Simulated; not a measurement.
Ionisation ladder of mercury, from Hg XLVII to Hg LIV. Each ion is in the ground configuration listed by NIST, and IE = E(next ion) - E(this ion). Calculated with a radial shooting solver on a logarithmic mesh with Libxc functionals: Dirac Kohn-Sham, BLYP, spin-unpolarised, spherical densities, finite nucleus; open shells are shared between the two j in proportion to 2j + 1; Fermi nuclear charge, rms radius 5.4648 fm.

species        configuration  E (hartree)  IE, Delta-SCF (eV)  -e(HOMO) (eV)   HOMO  <r> HOMO (bohr)  IE, NIST (eV)       kind  error (eV)
Hg XLVII   [Ar] 3d10 4s2 4p4  -18189.6715              2531.3         2450.7  4p3/2            0.373           2478     theory       +53.3
Hg XLVIII  [Ar] 3d10 4s2 4p3  -18096.6485              2594.3         2512.9  4p3/2            0.371           2539     theory       +55.3
Hg XLIX    [Ar] 3d10 4s2 4p2  -18001.3111              2657.4         2575.4  4p3/2            0.369           2745     theory       -87.6
Hg L       [Ar] 3d10 4s2 4p1  -17903.6534              2720.6         2637.9  4p3/2            0.367           2815     theory       -94.4
Hg LI          [Ar] 3d10 4s2  -17803.6738              2998.1         2965.8  4s1/2            0.350           2981     theory       +17.1
Hg LII         [Ar] 3d10 4s1  -17693.4971              3062.6         3030.2  4s1/2            0.348           3050  semi-emp.       +12.7
Hg LIII            [Ar] 3d10  -17580.9471              5097.2         4985.8  3d5/2            0.161           5055     theory       +42.2
Hg LIV              [Ar] 3d9  -17393.6299              5241.2         5128.4  3d5/2            0.160           5191     theory       +50.2

Reference values: NIST Atomic Spectra Database (exp. = measured, semi-emp. = semi-empirical, theory = theoretical value adopted there). The ionisation energy per charge of the ion left behind rises most, in proportion, at Hg LIII ([Ar] 3d10), from 58.897 to 96.173 eV. Spin polarisation and multiplet splitting are left out, so open shells lie too high by an amount that depends on their filling. Sharing an open shell by 2j + 1 raises it above the true ground level by a part of the spin-orbit splitting, which enters the differences from NIST.

Beside tabulated values, note that spin-unpolarised runs miss the spin-polarisation part of the exchange energy of open shells.

Run times: 9 timed runs behind this took 0.09 to 5.2 s of wall time each (median 0.11 s), on one thread (processor not recorded).
